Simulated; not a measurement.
Reaction (redistribution): `C[C](C)([AlH2])S` + `O/C=C/[SiH3]` → `O/C=[CH]\[AlH2]` + `CC(C)([SiH3])S`

Computed with an electronic-structure code on PBE0-D4/def2-TZVP structures; ΔE is electronic, products minus reactants. CCSD(T)/CBS is the MP2 limit (def2-TZVPP, def2-QZVPP) plus CCSD(T) − MP2 in def2-TZVPP, frozen cores. Double bonds are as drawn, so ΔE can hold a change between cis and trans. DFT in def2-TZVPP. Each species was taken in one conformer, which may not be the lowest.

`C[C](C)([AlH2])S`:

Cartesian coordinates in Å:
```
C -0.327 -0.367 -1.344
C 0.083 0.249 -0.008
C 0.961 -0.727 0.771
Al -1.548 0.652 1.051
S 0.919 1.836 -0.247
H -0.928 0.316 -1.948
H 0.561 -0.625 -1.935
H -0.897 -1.292 -1.195
H 1.305 -0.308 1.720
H 1.855 -0.987 0.189
H 0.427 -1.661 0.979
H -2.455 -0.596 1.430
H -1.934 2.124 1.495
H 1.978 1.388 -0.958
```

`O/C=C/[SiH3]`:

```xyz
10

O    -0.326    1.770   -1.727
C    -0.253    1.068   -0.582
C     0.117   -0.207   -0.439
Si    0.161   -1.021    1.215
H    -0.065    1.206   -2.463
H    -0.544    1.688    0.260
H     0.396   -0.768   -1.331
H    -0.748   -2.199    1.273
H    -0.265   -0.031    2.241
H     1.528   -1.507    1.552
```

`O/C=[CH]\[AlH2]`:

Cartesian coordinates in Å:
```
O -0.386 0.352 -1.799
C -1.015 0.551 -0.632
C -0.573 0.224 0.595
Al 1.112 -0.624 0.920
H 0.467 -0.077 -1.636
H -1.974 1.033 -0.812
H -1.260 0.484 1.396
H 1.982 -0.927 -0.389
H 1.648 -1.016 2.356
```

`CC(C)([SiH3])S`:

Z-matrix (Å, degrees):
```
C
C 1 1.525
H 1 1.091 2 111.7
H 1 1.095 2 110.8 3 121.2
H 1 1.095 2 110.3 3 -119.9
C 2 1.525 1 110.9 3 179.3
Si 2 1.900 1 109.5 3 -59.7
S 2 1.822 1 110.8 3 55.9
H 6 1.095 2 110.3 1 -59.5
H 6 1.091 2 111.7 1 -179.4
H 6 1.095 2 110.8 1 59.5
H 7 1.488 2 107.6 1 -61.1
H 7 1.486 2 110.5 1 179.7
H 7 1.486 2 110.5 1 58.1
H 8 1.347 2 96.7 1 61.5
```

Is it downhill or uphill in electronic energy at CCSD(T)/CBS, and by how much? (Best estimate.)

The program gave: Downhill: ΔE = -21.1 kJ/mol.

What do these levels give: r2SCAN-D4, PBE0, HF/def2-TZVPP, HF/def2-QZVPP, MP2/def2-QZVPP, HF/CBS(def2)? (Best estimate.)

The calculation gave: r2SCAN-D4 -23.3, PBE0 -19.1, HF/def2-TZVPP -15.9, HF/def2-QZVPP -15.5, MP2/def2-QZVPP -22.5, HF/CBS(def2) -15.5 kJ/mol.

Largest T1 diagnostic among the species: 0.013.

In def2-TZVPP, CCSD(T) changes the Hartree–Fock value by −6.3 kJ/mol (the triples alone add −1.7 kJ/mol) and MP2 changes it by −7.4 kJ/mol. The D4 term adds −4.1 kJ/mol with B3LYP and −2.1 kJ/mol with PBE0; it sums over pairs of atoms, weighted by their polarisabilities, and B3LYP, whose exchange is more repulsive, gets the larger term.

B3LYP here is the variant with VWN-RPA as its local correlation; programs differ in this.

Wall times of runs on species here (9 to 15 atoms): PBE0-D4/def2-TZVPP single point (4 runs), 1.2 to 5.5 s each on 2 to 4 threads, plus one NVIDIA H100 GPU for one of the runs; r2SCAN-D4/def2-TZVPP single point (4 runs), 2 to 8 s each on 2 to 4 threads, plus one NVIDIA H100 GPU for one of the runs; MP2/def2-QZVPP single point (4 runs), 6 to 43 s each on 2 to 4 threads, plus one NVIDIA H100 GPU for one of the runs; PBE0-D4/def2-TZVP relaxation (4 runs), 9.5 to 35 s each on 2 to 4 threads, plus one NVIDIA H100 GPU for one of the runs; CCSD(T)/def2-TZVPP single point (4 runs), 5.5 s to 16 min each on 2 to 4 threads, plus one NVIDIA H100 GPU for one of the runs; PBE0-D4/def2-TZVP vibrational analysis (2 runs), 55 s to 2.1 min each on 2 threads. They ran on various AMD EPYC and Arm Neoverse processors. The hosts and some GPUs were shared with other jobs. The program was a development build.
